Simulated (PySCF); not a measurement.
# Dipole moment and polarisability of Ga(NHMe2)Cl3

Compound: Ga(NHMe2)Cl3, C2H7Cl3GaN.
Cartesian coordinates in Å at the PBE0-D3(BJ)/def2-SVP level; atoms count from 1:
```
atom  x, y, z in Å
Ga1    0.1333    0.3180   -1.7446
N2     0.1805    0.3019    0.3151
C3     0.9635   -0.8377    0.8139
C4    -1.1827    0.3511    0.8634
H5     0.6641    1.1688    0.5609
H6     1.9755   -0.7892    0.3914
H7     0.4854   -1.7652    0.4698
H8     1.0098   -0.8349    1.9140
H9    -1.1656    0.3775    1.9640
H10   -1.6923    1.2408    0.4711
H11   -1.7271   -0.5409    0.5242
Cl12   2.2348    0.3243   -2.2618
Cl13  -0.9445    2.1574   -2.1154
Cl14  -0.9542   -1.5157   -2.1228
```

Level: CAM-B3LYP/def2-SVPD (PySCF), static field, nuclei fixed, core orbitals frozen in the response. The polarisability tensor in these axes (au):

```
x   102.83  -2.04  -2.03
y    -2.04 100.27  -2.77
z    -2.03  -2.77  98.05
```

Question: Diagonalise the tensor; give its mean and Δα, where Δα² is half the sum of the squared differences of the eigenvalues.

Answer: Principal values 95.13, 102.01 and 104.02 au; mean 100.38 au = 14.88 Å³ = 16.55 × 10⁻⁴⁰ C²·m²/J; Δα = 8.08 au (8 % of the mean).

Question: What is the dipole moment, and where does it point?

Answer: (0.09, -0.28, 6.50) D, 6.51 D in size, pointing from the negative to the positive side. Measured along this direction, the outermost atoms are Cl12 and Cl13 at the negative end and H8 and H9 at the positive end.

Question: Rayleigh depolarisation ratio (linearly polarised light, static tensor)?

Answer: ρ = 3Δα²/(45ᾱ² + 4Δα²) = 195.7/(453468 + 260.9) = 0.000431.

Question: What would n − 1 = 2πNα be for an ideal gas of these molecules at 350 K and 1 atm, electronic part alone?

Answer: N = p/kT = 2.0968 × 10¹⁹ cm⁻³, so n − 1 = 2π × N × 14.88 × 10⁻²⁴ cm³ = 1960 × 10⁻⁶ at long wavelengths.

Question: What are the principal values of the traceless quadrupole moment, Θ = ½Σq(3rr − r²1), about the centre of nuclear charge?

Answer: -8.02, -6.16, 14.17 D·Å. The values depend on the origin, since the dipole doesn't vanish. The electronic extent ⟨r²⟩ about the same centre is 1696 bohr², a root-mean-square distance of 2.10 Å for the 108 electrons.

Geometry: PBE0-D3(BJ)/def2-SVP; no solvent, vibrations or thermal averaging. The calculation is non-relativistic, for gallium too.

The run behind these numbers computed excited states as well. Time: 73 s (grids of density and orbitals included); peak memory 1.3 GiB. Hardware: one thread of an Arm Neoverse V2, shared host with 32 logical CPUs at a one-minute load of 11.
